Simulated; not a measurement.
## Nudged elastic band run: FGe₂H₅

Input file:

```yaml
crystal:
  periodic: [false, false, false]
  atoms:
    - { symbol: Ge, position_ang: [0.423699, 0.088223, 0.00315] }
    - { symbol: Ge, position_ang: [1.11023, -0.021305, 2.341675] }
    - { symbol: H, position_ang: [-0.12216, -0.269785, 3.246644] }
    - { symbol: H, position_ang: [2.132144, -1.167991, 2.542482] }
    - { symbol: H, position_ang: [1.7728, 1.321935, 2.749025] }
    - { symbol: H, position_ang: [1.615591, 0.22451, -0.986161] }
    - { symbol: H, position_ang: [-0.648715, 1.178394, -0.278511] }
    - { symbol: F, position_ang: [-0.347388, -1.460079, -0.375804] }
basis:
  gaussian: { orbitals: def2-SVP }
hamiltonian:
  xc: pbe
neb:
  order_check: false
  images: 7
  f_tol: 0.03
  max_iterations: 60
  final_atoms:
    - { symbol: Ge, position_ang: [0.20604649, 0.11068509, -0.85953637] }
    - { symbol: Ge, position_ang: [1.35822925, -0.01114808, 2.10745904] }
    - { symbol: H, position_ang: [-0.02876345, -0.55935455, 2.48395995] }
    - { symbol: H, position_ang: [2.50082581, -0.89766821, 2.66572911] }
    - { symbol: H, position_ang: [1.56537744, 1.46832488, 2.49558877] }
    - { symbol: H, position_ang: [1.58064041, -0.16109763, 0.51489392] }
    - { symbol: H, position_ang: [-0.42906575, 1.20602404, 0.17343088] }
    - { symbol: F, position_ang: [-0.8170892, -1.26186355, -0.33902529] }
  initial_path:
    images:
      - { positions_ang: [[0.423699, 0.088223, 0.00315], [1.11023, -0.021305, 2.341675], [-0.12216, -0.269785, 3.246644], [2.132144, -1.167991, 2.542482], [1.7728, 1.321935, 2.749025], [1.615591, 0.22451, -0.986161], [-0.648715, 1.178394, -0.278511], [-0.347388, -1.460079, -0.375804]] }
      - { positions_ang: [[0.31937563, 0.06954171, 0.00139849], [1.18808515, -0.0189509, 2.30052272], [-0.08586923, -0.31483245, 3.10538342], [2.22180545, -1.12865548, 2.57902628], [1.76519111, 1.34311773, 2.74001979], [1.65031173, 0.17161014, -0.71988997], [-0.66678773, 1.20484018, -0.33617128], [-0.45591112, -1.43276893, -0.42778946]] }
      - { positions_ang: [[0.21505227, 0.05086042, -0.00035302], [1.26594031, -0.01659679, 2.25937044], [-0.04957845, -0.3598799, 2.96412285], [2.3114669, -1.08931995, 2.61557056], [1.75758221, 1.36430046, 2.73101458], [1.68503247, 0.11871027, -0.45361894], [-0.68486046, 1.23128636, -0.39383156], [-0.56443425, -1.40545887, -0.47977491]] }
      - { positions_ang: [[0.1107289, 0.03217913, -0.00210452], [1.34379546, -0.01424269, 2.21821817], [-0.01328768, -0.40492735, 2.82286227], [2.40112835, -1.04998443, 2.65211484], [1.74997332, 1.38548319, 2.72200937], [1.7197532, 0.06581041, -0.18734791], [-0.70293319, 1.25773254, -0.45149184], [-0.67295737, -1.3781488, -0.53176037]] }
      - { positions_ang: [[0.00640554, 0.01349784, -0.00385603], [1.42165062, -0.01188858, 2.17706589], [0.02300309, -0.4499748, 2.68160169], [2.4907898, -1.0106489, 2.68865912], [1.74236443, 1.40666592, 2.71300416], [1.75447393, 0.01291055, 0.07892312], [-0.72100592, 1.28417873, -0.50915212], [-0.78148049, -1.35083874, -0.58374583]] }
      - { positions_ang: [[0.05631577, 0.03779465, -0.21777612], [1.40579528, -0.01170346, 2.15966418], [0.01006146, -0.47731974, 2.63219126], [2.49329881, -0.98240373, 2.68292662], [1.69811768, 1.42208066, 2.65865031], [1.71101555, -0.0305915, 0.18791582], [-0.64802088, 1.26464005, -0.33850637], [-0.79038267, -1.32859494, -0.52256569]] }
      - { positions_ang: [[0.10622601, 0.06209146, -0.4316962], [1.38993993, -0.01151833, 2.14226246], [-0.00288018, -0.50466468, 2.58278082], [2.49580781, -0.95415855, 2.67719411], [1.65387093, 1.4374954, 2.60429647], [1.66755717, -0.07409354, 0.29690852], [-0.57503584, 1.24510138, -0.16786062], [-0.79928485, -1.30635114, -0.46138556]] }
      - { positions_ang: [[0.15613625, 0.08638828, -0.64561629], [1.37408459, -0.0113332, 2.12486075], [-0.01582181, -0.53200961, 2.53337039], [2.49831681, -0.92591338, 2.67146161], [1.60962419, 1.45291014, 2.54994262], [1.62409879, -0.11759558, 0.40590122], [-0.5020508, 1.22556271, 0.00278513], [-0.80818702, -1.28410734, -0.40020543]] }
      - { positions_ang: [[0.20604649, 0.11068509, -0.85953637], [1.35822925, -0.01114808, 2.10745904], [-0.02876345, -0.55935455, 2.48395995], [2.50082581, -0.89766821, 2.66572911], [1.56537744, 1.46832488, 2.49558877], [1.58064041, -0.16109763, 0.51489392], [-0.42906575, 1.20602404, 0.17343088], [-0.8170892, -1.26186355, -0.33902529]] }
```

Run as:

```bash
$ dft run input.yaml --threads 2 --pin off --max-ram 3072MiB --backend cpu --events-out ev --progress --plain --runs-dir out
```

Output, in part (warnings, iteration lines, the closing report on the highest movable image, with atoms numbered from 0):

```
NEB end point (image 0): max|allowed force component| = 1.266e-2 eV/Å (the criterion of neb.relax_end_points is 1.000e-2)
NEB end point (image 8): max|allowed force component| = 2.892e-2 eV/Å (the criterion of neb.relax_end_points is 1.000e-2)
NEB iter   1: max|band force component| = 6.753e0 eV/Å  barrier→ = 3.6720 eV  barrier← = 2.5753 eV  Δτ_max = 0.2000 Å  (233 SCF iters)
NEB iter   2: max|band force component| = 2.533e0 eV/Å  barrier→ = 2.4022 eV  barrier← = 1.3055 eV  Δτ_max = 0.2000 Å  (210 SCF iters)
NEB iter   3: max|band force component| = 1.802e0 eV/Å  barrier→ = 2.0073 eV  barrier← = 0.9106 eV  Δτ_max = 0.2000 Å  (191 SCF iters)
NEB iter   4: max|band force component| = 1.115e0 eV/Å  barrier→ = 1.9637 eV  barrier← = 0.8670 eV  Δτ_max = 0.2000 Å  (189 SCF iters)
NEB iter   5: max|band force component| = 1.267e0 eV/Å  barrier→ = 1.8336 eV  barrier← = 0.7369 eV  Δτ_max = 0.0916 Å  (192 SCF iters)
NEB iter   6: max|band force component| = 5.369e-1 eV/Å  barrier→ = 1.7554 eV  barrier← = 0.6587 eV  CI = image 5  Δτ_max = 0.0994 Å  (171 SCF iters)
NEB iter   7: max|band force component| = 4.437e-1 eV/Å  barrier→ = 1.8189 eV  barrier← = 0.7222 eV  CI = image 5  Δτ_max = 0.1475 Å  (182 SCF iters)
NEB iter   8: max|band force component| = 3.470e-1 eV/Å  barrier→ = 1.8069 eV  barrier← = 0.7102 eV  CI = image 5  Δτ_max = 0.0589 Å  (182 SCF iters)
NEB iter   9: max|band force component| = 1.437e-1 eV/Å  barrier→ = 1.8162 eV  barrier← = 0.7195 eV  CI = image 5  Δτ_max = 0.0704 Å  (184 SCF iters)
NEB iter  10: max|band force component| = 1.288e-1 eV/Å  barrier→ = 1.8112 eV  barrier← = 0.7145 eV  CI = image 5  Δτ_max = 0.1619 Å  (173 SCF iters)
NEB iter  11: max|band force component| = 2.176e-1 eV/Å  barrier→ = 1.8073 eV  barrier← = 0.7106 eV  CI = image 5  Δτ_max = 0.0661 Å  (175 SCF iters)
NEB iter  12: max|band force component| = 1.388e-1 eV/Å  barrier→ = 1.8070 eV  barrier← = 0.7103 eV  CI = image 5  Δτ_max = 0.0296 Å  (175 SCF iters)
NEB iter  13: max|band force component| = 1.140e-1 eV/Å  barrier→ = 1.8048 eV  barrier← = 0.7081 eV  CI = image 5  Δτ_max = 0.0419 Å  (173 SCF iters)
NEB iter  14: max|band force component| = 6.663e-2 eV/Å  barrier→ = 1.8028 eV  barrier← = 0.7061 eV  CI = image 5  Δτ_max = 0.0612 Å  (176 SCF iters)
NEB iter  15: max|band force component| = 6.772e-2 eV/Å  barrier→ = 1.8017 eV  barrier← = 0.7050 eV  CI = image 5  Δτ_max = 0.0307 Å  (173 SCF iters)
NEB iter  16: max|band force component| = 7.072e-2 eV/Å  barrier→ = 1.8007 eV  barrier← = 0.7040 eV  CI = image 5  Δτ_max = 0.0153 Å  (174 SCF iters)
NEB iter  17: max|band force component| = 6.309e-2 eV/Å  barrier→ = 1.8003 eV  barrier← = 0.7036 eV  CI = image 5  Δτ_max = 0.0153 Å  (176 SCF iters)
NEB iter  18: max|band force component| = 5.042e-2 eV/Å  barrier→ = 1.7999 eV  barrier← = 0.7032 eV  CI = image 5  Δτ_max = 0.0153 Å  (176 SCF iters)
NEB iter  19: max|band force component| = 3.606e-2 eV/Å  barrier→ = 1.7996 eV  barrier← = 0.7029 eV  CI = image 5  Δτ_max = 0.0307 Å  (177 SCF iters)
NEB iter  20: max|band force component| = 2.398e-2 eV/Å  barrier→ = 1.7992 eV  barrier← = 0.7025 eV  CI = image 5  Δτ_max = 0.0307 Å  (329 SCF iters)
NEB iter  21: max|band force component| = 2.301e-1 eV/Å  barrier→ = 1.7998 eV  barrier← = 0.7031 eV  CI = image 5  Δτ_max = 0.0154 Å  (25 SCF iters)
NEB iter  22: max|band force component| = 1.520e-1 eV/Å  barrier→ = 1.7991 eV  barrier← = 0.7024 eV  CI = image 5  Δτ_max = 0.0306 Å  (175 SCF iters)
NEB iter  23: max|band force component| = 4.976e-2 eV/Å  barrier→ = 1.7990 eV  barrier← = 0.7024 eV  CI = image 5  Δτ_max = 0.0168 Å  (173 SCF iters)
NEB iter  24: max|band force component| = 2.740e-2 eV/Å  barrier→ = 1.7990 eV  barrier← = 0.7024 eV  CI = image 5  Δτ_max = 0.0000 Å  (329 SCF iters)
Total energy: -115797.28706380 eV, -4255.4718093744 hartree
Atom 0 at     0.304690     0.090606    -0.487462 Å, force    -0.001223    -0.003102     0.000990 eV/Å
Atom 1 at     1.063949     0.076790     2.119209 Å, force    -0.000129     0.000424    -0.000289 eV/Å
Atom 2 at    -0.188610    -0.141034     3.014605 Å, force    -0.000105    -0.000056     0.000249 eV/Å
Atom 3 at     2.045385    -1.105217     2.359478 Å, force     0.000153    -0.000164    -0.000050 eV/Å
Atom 4 at     1.759545     1.406650     2.534103 Å, force    -0.000075    -0.000384    -0.000095 eV/Å
Atom 5 at     1.842648     0.045406    -0.308646 Å, force     0.000893     0.000203    -0.000295 eV/Å
Atom 6 at    -0.521287     1.067585     0.385858 Å, force    -0.000474     0.000481    -0.000266 eV/Å
Atom 7 at    -0.370119    -1.546883    -0.374645 Å, force     0.000959     0.002597    -0.000243 eV/Å
Dipole moment:     0.129245     0.343562    -0.065801 e Å
```

The forces met the threshold. The band force fell under the threshold earlier too, but the program's further tests of the path sent the band on. A vibrational analysis at the climbing image gives one clearly imaginary mode, 714i cm⁻¹: a first-order saddle point. The orbitals stay closed-shell, which can raise the energy where a bond breaks towards radicals; this wasn't checked here.

Final band (atoms are numbered from 1 in the order of the input):

| image | path coordinate (Å) | energy (kJ/mol) | Ge1–Ge2 (Å) | Ge2–H6 (Å) |
| --- | --- | --- | --- | --- |
| 0 | 0.00 | 0.0 | 2.44 | 3.37 |
| 1 | 0.28 | 4.3 | 2.41 | 3.25 |
| 2 | 0.57 | 24.9 | 2.37 | 3.07 |
| 3 | 0.85 | 73.0 | 2.39 | 2.87 |
| 4 | 1.14 | 143.1 | 2.52 | 2.69 |
| 5 | 1.42 | 173.6 | 2.72 | 2.55 |
| 6 | 2.08 | 131.7 | 2.86 | 1.91 |
| 7 | 2.74 | 108.8 | 3.10 | 1.63 |
| 8 | 3.40 | 105.8 | 3.19 | 1.61 |

Run time: 120 s on 2 threads of Intel(R) Xeon(R) 6975P-C (Granite Rapids), on a shared host, peak memory 0.17 GiB.
